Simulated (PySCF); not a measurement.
PySCF job for Ga(OH)(OMe)(NH2) (CH₆GaNO₂), SMILES C[O][Ga]([NH2])[OH], PBE0/def2-TZVP. Geometry: PBE0-D3(BJ)/def2-SVP. The structure was generated by enumeration; whether it is a known compound was not checked. Other conformers were not sampled.

```python
import numpy as np
from pyscf import gto, scf, dft, lo
from pyscf.data import radii
from pyscf.prop.polarizability import rks as pol

mol = gto.M(
    atom='''
    Ga    0.13919429    0.08964740    0.33011829
    O     1.37836768   -0.32922371    1.53113639
    H     1.39710074    0.25715395    2.29294888
    O     0.11082991   -0.95572707   -1.10747144
    C    -0.78180620   -0.77553098   -2.16269940
    H    -0.69821493    0.22126433   -2.64017121
    H    -0.57274800   -1.52543281   -2.94473178
    H    -1.84108736   -0.90813222   -1.86387755
    N    -0.99566362    1.48855580    0.48024037
    H    -1.09678048    2.04806157    1.31664854
    H    -1.75639117    1.64091746   -0.16928970
    ''',
    basis='def2-TZVP',
    charge=0,
    spin=0,
    max_memory=1600,
    verbose=4,
)
mf = dft.RKS(mol, xc='pbe0').density_fit(auxbasis='def2-universal-jkfit')
mf.grids.level = 3
mf.conv_tol = 1e-10
mf.max_cycle = 100
mf.kernel()
mf.analyze()

# [left out here: the lines that compute and print the populations, bond orders and multipoles]
```

Program output:

```
PySCF version 2.14.0

[INPUT] verbose = 4
[INPUT] num. atoms = 11
[INPUT] num. electrons = 66
[INPUT] charge = 0
[INPUT] spin (= nelec alpha-beta = 2S) = 0
[INPUT] symmetry False subgroup None
[INPUT] Mole.unit = angstrom
[INPUT] Symbol           X                Y                Z      unit          X                Y                Z       unit  Magmom
[INPUT]  1 Ga     0.139194290000   0.089647400000   0.330118290000 AA    0.263039086203   0.169409033779   0.623833156810 Bohr   0.0
[INPUT]  2 O      1.378367680000  -0.329223710000   1.531136390000 AA    2.604737414152  -0.622142645613   2.893428436455 Bohr   0.0
[INPUT]  3 H      1.397100740000   0.257153950000   2.292948880000 AA    2.640137767027   0.485950537350   4.333045400828 Bohr   0.0
[INPUT]  4 O      0.110829910000  -0.955727070000  -1.107471440000 AA    0.209438176310  -1.806062412133  -2.092817712378 Bohr   0.0
[INPUT]  5 C     -0.781806200000  -0.775530980000  -2.162699400000 AA   -1.477399600487  -1.465541153316  -4.086909555761 Bohr   0.0
[INPUT]  6 H     -0.698214930000   0.221264330000  -2.640171210000 AA   -1.319434993782   0.418128984835  -4.989200508862 Bohr   0.0
[INPUT]  7 H     -0.572748000000  -1.525432810000  -2.944731780000 AA   -1.082336858392  -2.882650232326  -5.564736574503 Bohr   0.0
[INPUT]  8 H     -1.841087360000  -0.908132220000  -1.863877550000 AA   -3.479150881799  -1.716121180693  -3.522218099225 Bohr   0.0
[INPUT]  9 N     -0.995663620000   1.488555800000   0.480240370000 AA   -1.881531553993   2.812962783133   0.907522773260 Bohr   0.0
[INPUT] 10 H     -1.096780480000   2.048061570000   1.316648540000 AA   -2.072614725969   3.870275453547   2.488105142908 Bohr   0.0
[INPUT] 11 H     -1.756391170000   1.640917460000  -0.169289700000 AA   -3.319098278904   3.100884592417  -0.319911168710 Bohr   0.0

nuclear repulsion = 386.00678193986
number of shells = 84
number of NR pGTOs = 332
number of NR cGTOs = 208
basis = def2-TZVP
ecp = {}


******** <class 'pyscf.df.df_jk.DFRKS'> ********
method = DFRKS
initial guess = minao
damping factor = 0
level_shift factor = 0
DIIS = <class 'pyscf.scf.diis.CDIIS'>
diis_start_cycle = 1
diis_space = 8
diis_damp = 0
SCF conv_tol = 1e-10
SCF conv_tol_grad = None
SCF max_cycles = 100
direct_scf = False
XC library pyscf.dft.libxc version 7.1.2
    S. Lehtola, C. Steigemann, M. J. T. Oliveira, and M. A. L. Marques,  SoftwareX 7, 1–5 (2018)
XC functionals = pbe0
    C. Adamo and V. Barone,  J. Chem. Phys. 110, 6158 (1999)
    M. Ernzerhof and G. E. Scuseria,  J. Chem. Phys. 110, 5029 (1999)
radial grids:
    Treutler-Ahlrichs [JCP 102, 346 (1995); DOI:10.1063/1.469408] (M4) radial grids

becke partition: Becke, JCP 88, 2547 (1988); DOI:10.1063/1.454033
pruning grids: <function nwchem_prune>
grids dens level: 3
symmetrized grids: False
atomic radii adjust function: <function treutler_atomic_radii_adjust>
small_rho_cutoff = 0
Set gradient conv threshold to 1e-05
Initial guess from minao.
tot grids = 135936
******** <class 'pyscf.df.df.DF'> ********
auxbasis = def2-universal-jkfit
init E= -2171.13479217506
  HOMO = -0.316051707881748  LUMO = -0.0899129684459297  gap/eV = 6.15355
cycle= 1 E= -2171.14803919875  delta_E= -0.0132  |g|= 1.31  |ddm|=  2.5
  HOMO = -0.121695757618473  LUMO = 0.014451366668021  gap/eV = 3.70475
cycle= 2 E= -2170.54648948062  delta_E= 0.602  |g|= 2.28  |ddm|=    2
  HOMO = -0.252377495603582  LUMO = -0.0167309272251266  gap/eV = 6.41227
cycle= 3 E= -2171.40273094532  delta_E= -0.856  |g|= 0.229  |ddm|= 1.45
  HOMO = -0.277037460817326  LUMO = -0.0181880857709813  gap/eV = 7.04365
cycle= 4 E= -2171.41083926026  delta_E= -0.00811  |g|= 0.11  |ddm|= 0.18
  HOMO = -0.274115230934258  LUMO = -0.0170402825606823  gap/eV = 6.99537
cycle= 5 E= -2171.41298696514  delta_E= -0.00215  |g|= 0.0154  |ddm|= 0.0601
  HOMO = -0.27504132834359  LUMO = -0.0167890901122714  gap/eV = 7.02740
cycle= 6 E= -2171.41302989383  delta_E= -4.29e-05  |g|= 0.00474  |ddm|= 0.0116
  HOMO = -0.274623556412182  LUMO = -0.0166170847427994  gap/eV = 7.02071
cycle= 7 E= -2171.41303330564  delta_E= -3.41e-06  |g|= 0.00153  |ddm|= 0.00308
  HOMO = -0.274648910475761  LUMO = -0.0166927025911657  gap/eV = 7.01935
cycle= 8 E= -2171.41303364044  delta_E= -3.35e-07  |g|= 0.00046  |ddm|= 0.0011
  HOMO = -0.274681579264846  LUMO = -0.0166907207127856  gap/eV = 7.02029
cycle= 9 E= -2171.41303367254  delta_E= -3.21e-08  |g|= 0.000187  |ddm|= 0.000312
  HOMO = -0.274670817401611  LUMO = -0.0166836216743752  gap/eV = 7.02019
cycle= 10 E= -2171.41303367868  delta_E= -6.14e-09  |g|= 2.34e-05  |ddm|= 0.000118
  HOMO = -0.274672938014293  LUMO = -0.0166849148463018  gap/eV = 7.02021
cycle= 11 E= -2171.4130336788  delta_E= -1.23e-10  |g|= 4.33e-06  |ddm|= 2e-05
  HOMO = -0.27467308731366  LUMO = -0.0166848761275861  gap/eV = 7.02022
cycle= 12 E= -2171.41303367881  delta_E= -5.46e-12  |g|= 1.03e-06  |ddm|= 4.1e-06
  HOMO = -0.274672913837357  LUMO = -0.0166848189604774  gap/eV = 7.02021
[...]
pop of  0 Ga 5dxz         0.00215
pop of  0 Ga 5dx2-y2      0.00470
pop of  0 Ga 6dxy         0.00052
pop of  0 Ga 6dyz         0.00045
pop of  0 Ga 6dz^2        0.00050
pop of  0 Ga 6dxz         0.00047
pop of  0 Ga 6dx2-y2      0.00084
pop of  0 Ga 4f-3         0.00060
pop of  0 Ga 4f-2         0.00103
pop of  0 Ga 4f-1         0.00079
pop of  0 Ga 4f+0         0.00107
pop of  0 Ga 4f+1         0.00106
pop of  0 Ga 4f+2         0.00053
pop of  0 Ga 4f+3         0.00057
pop of  1 O 1s            1.99996
pop of  1 O 2s            1.65622
pop of  1 O 3s            0.00212
pop of  1 O 4s            0.00073
pop of  1 O 5s            0.00004
pop of  1 O 2px           1.78224
pop of  1 O 2py           1.72993
pop of  1 O 2pz           1.52060
pop of  1 O 3px           0.00495
pop of  1 O 3py           0.00378
pop of  1 O 3pz           0.00413
pop of  1 O 4px           0.00044
pop of  1 O 4py           0.00043
pop of  1 O 4pz           0.00035
pop of  1 O 3dxy          0.00202
pop of  1 O 3dyz          0.00329
pop of  1 O 3dz^2         0.00069
pop of  1 O 3dxz          0.00140
pop of  1 O 3dx2-y2       0.00240
pop of  1 O 4dxy          0.00022
pop of  1 O 4dyz          0.00014
pop of  1 O 4dz^2         0.00004
pop of  1 O 4dxz          0.00021
pop of  1 O 4dx2-y2       0.00019
pop of  1 O 4f-3          0.00001
pop of  1 O 4f-2          0.00007
pop of  1 O 4f-1          0.00031
pop of  1 O 4f+0          0.00008
pop of  1 O 4f+1          0.00010
pop of  1 O 4f+2          0.00023
pop of  1 O 4f+3          0.00001
pop of  2 H 1s            0.64410
pop of  2 H 2s            0.00644
pop of  2 H 3s            0.00543
pop of  2 H 2px           0.00177
pop of  2 H 2py           0.00154
pop of  2 H 2pz           0.00104
pop of  3 O 1s            1.99996
pop of  3 O 2s            1.62265
pop of  3 O 3s            0.00238
pop of  3 O 4s            0.00056
pop of  3 O 5s            0.00005
pop of  3 O 2px           1.67287
pop of  3 O 2py           1.78766
pop of  3 O 2pz           1.46924
pop of  3 O 3px           0.00434
pop of  3 O 3py           0.00517
pop of  3 O 3pz           0.00346
pop of  3 O 4px           0.00036
pop of  3 O 4py           0.00065
pop of  3 O 4pz           0.00044
pop of  3 O 3dxy          0.00156
pop of  3 O 3dyz          0.00164
pop of  3 O 3dz^2         0.00059
pop of  3 O 3dxz          0.00205
pop of  3 O 3dx2-y2       0.00175
pop of  3 O 4dxy          0.00015
pop of  3 O 4dyz          0.00023
pop of  3 O 4dz^2         0.00008
pop of  3 O 4dxz          0.00011
pop of  3 O 4dx2-y2       0.00012
pop of  3 O 4f-3          0.00001
pop of  3 O 4f-2          0.00009
pop of  3 O 4f-1          0.00013
pop of  3 O 4f+0          0.00012
pop of  3 O 4f+1          0.00021
pop of  3 O 4f+2          0.00016
pop of  3 O 4f+3          0.00001
pop of  4 C 1s            1.99991
pop of  4 C 2s            1.00987
pop of  4 C 3s            0.00309
pop of  4 C 4s            0.00133
pop of  4 C 5s            0.00010
pop of  4 C 2px           0.99507
pop of  4 C 2py           1.12958
pop of  4 C 2pz           0.94391
pop of  4 C 3px           0.00465
pop of  4 C 3py           0.00289
pop of  4 C 3pz           0.00373
pop of  4 C 4px           0.00035
pop of  4 C 4py           0.00031
pop of  4 C 4pz           0.00069
pop of  4 C 3dxy          0.00138
pop of  4 C 3dyz          0.00267
pop of  4 C 3dz^2         0.00309
pop of  4 C 3dxz          0.00217
pop of  4 C 3dx2-y2       0.00222
pop of  4 C 4dxy          0.00011
pop of  4 C 4dyz          0.00023
pop of  4 C 4dz^2         0.00005
pop of  4 C 4dxz          0.00013
pop of  4 C 4dx2-y2       0.00018
pop of  4 C 4f-3          0.00015
pop of  4 C 4f-2          0.00003
pop of  4 C 4f-1          0.00021
pop of  4 C 4f+0          0.00004
pop of  4 C 4f+1          0.00038
pop of  4 C 4f+2          0.00114
pop of  4 C 4f+3          0.00024
pop of  5 H 1s            0.90418
pop of  5 H 2s            0.00418
pop of  5 H 3s            0.00229
pop of  5 H 2px           0.00017
pop of  5 H 2py           0.00076
pop of  5 H 2pz           0.00031
pop of  6 H 1s            0.87485
pop of  6 H 2s            0.00481
pop of  6 H 3s            0.00242
pop of  6 H 2px           0.00016
pop of  6 H 2py           0.00047
pop of  6 H 2pz           0.00039
pop of  7 H 1s            0.90482
pop of  7 H 2s            0.00412
pop of  7 H 3s            0.00228
pop of  7 H 2px           0.00082
pop of  7 H 2py           0.00016
pop of  7 H 2pz           0.00026
pop of  8 N 1s            1.99993
pop of  8 N 2s            1.32599
pop of  8 N 3s            0.00168
pop of  8 N 4s            0.00163
pop of  8 N 5s            0.00012
pop of  8 N 2px           1.47833
pop of  8 N 2py           1.52167
pop of  8 N 2pz           1.33794
pop of  8 N 3px           0.01028
pop of  8 N 3py           0.01308
pop of  8 N 3pz           0.00615
pop of  8 N 4px           0.00067
pop of  8 N 4py           0.00074
pop of  8 N 4pz           0.00052
pop of  8 N 3dxy          0.00128
pop of  8 N 3dyz          0.00109
pop of  8 N 3dz^2         0.00059
pop of  8 N 3dxz          0.00123
pop of  8 N 3dx2-y2       0.00052
pop of  8 N 4dxy          0.00021
pop of  8 N 4dyz          0.00012
pop of  8 N 4dz^2         0.00002
pop of  8 N 4dxz          0.00007
pop of  8 N 4dx2-y2       0.00005
pop of  8 N 4f-3          0.00016
pop of  8 N 4f-2          0.00020
pop of  8 N 4f-1          0.00042
pop of  8 N 4f+0          0.00012
pop of  8 N 4f+1          0.00022
pop of  8 N 4f+2          0.00038
pop of  8 N 4f+3          0.00022
pop of  9 H 1s            0.74987
pop of  9 H 2s            0.00489
pop of  9 H 3s            0.00373
pop of  9 H 2px           0.00074
pop of  9 H 2py           0.00107
pop of  9 H 2pz           0.00079
pop of  10 H 1s           0.74730
pop of  10 H 2s           0.00488
pop of  10 H 3s           0.00377
pop of  10 H 2px          0.00101
pop of  10 H 2py          0.00092
pop of  10 H 2pz          0.00069
 [note: PySCF takes these on meta-Lowdin orbitals]
 ** Mulliken atomic charges  **
charge of    0Ga =      0.99913
charge of    1O =     -0.71735
charge of    2H =      0.33968
charge of    3O =     -0.57880
charge of    4C =     -0.10990
charge of    5H =      0.08811
charge of    6H =      0.11689
charge of    7H =      0.08754
charge of    8N =     -0.70564
charge of    9H =      0.23890
charge of   10H =      0.24144
Dipole moment(X, Y, Z, Debye): -2.22521,  2.49575,  0.76137
Mulliken charges [ 0.6545 -0.5449  0.3093 -0.3722 -0.2297  0.1069  0.1273  0.104  -0.6471
  0.2419  0.25  ] spin [0. 0. 0. 0. 0. 0. 0. 0. 0. 0. 0.]
lowdin charges [ 0.0946 -0.1937  0.1682  0.0128 -0.4011  0.1002  0.1087  0.0993 -0.3061
  0.1567  0.1603] spin [0. 0. 0. 0. 0. 0. 0. 0. 0. 0. 0.]
meta_lowdin charges [ 0.9991 -0.7173  0.3397 -0.5788 -0.1099  0.0881  0.1169  0.0875 -0.7056
  0.2389  0.2414] spin [0. 0. 0. 0. 0. 0. 0. 0. 0. 0. 0.]
IAO charges [ 1.1415 -0.7669  0.3577 -0.6157 -0.1871  0.1134  0.1468  0.1129 -0.8509
  0.2729  0.2754] spin [0. 0. 0. 0. 0. 0. 0. 0. 0. 0. 0.]
bond order Ga1-O2: Mayer 1.149, Wiberg (Lowdin) 1.543
bond order Ga1-H3: Mayer 0.023, Wiberg (Lowdin) 0.103
bond order O2-H3: Mayer 0.892, Wiberg (Lowdin) 1.047
bond order Ga1-O4: Mayer 1.071, Wiberg (Lowdin) 1.361
bond order Ga1-C5: Mayer 0.033, Wiberg (Lowdin) 0.199
bond order O4-C5: Mayer 1.005, Wiberg (Lowdin) 1.624
bond order C5-H6: Mayer 0.968, Wiberg (Lowdin) 0.936
bond order C5-H7: Mayer 0.968, Wiberg (Lowdin) 0.937
bond order C5-H8: Mayer 0.968, Wiberg (Lowdin) 0.937
bond order Ga1-N9: Mayer 1.145, Wiberg (Lowdin) 1.495
bond order N9-H10: Mayer 0.917, Wiberg (Lowdin) 0.967
bond order N9-H11: Mayer 0.918, Wiberg (Lowdin) 0.963
dipole / D [-2.2252  2.4958  0.7614] traceless quadrupole (Buckingham) / D A [[-2.5054  2.3793  1.1789]
 [ 2.3793 -3.2253  4.4634]
 [ 1.1789  4.4634  5.7307]]
ESP charges [ 1.0908 -0.7914  0.4145 -0.4035 -0.2233  0.1017  0.1174  0.0783 -1.2088
  0.4068  0.4175]
Isotropic polarizability 51.5259344477
Polarizability anisotropy 6.67875825613
 [note: both in bohr^3; this anisotropy is formed from the diagonal elements only and depends on the axes. The off-diagonal elements are large here (xy -4.08, xz 5.76, yz 4.90), so the true, rotation-invariant anisotropy is much larger]
```

Self-consistency was reached.
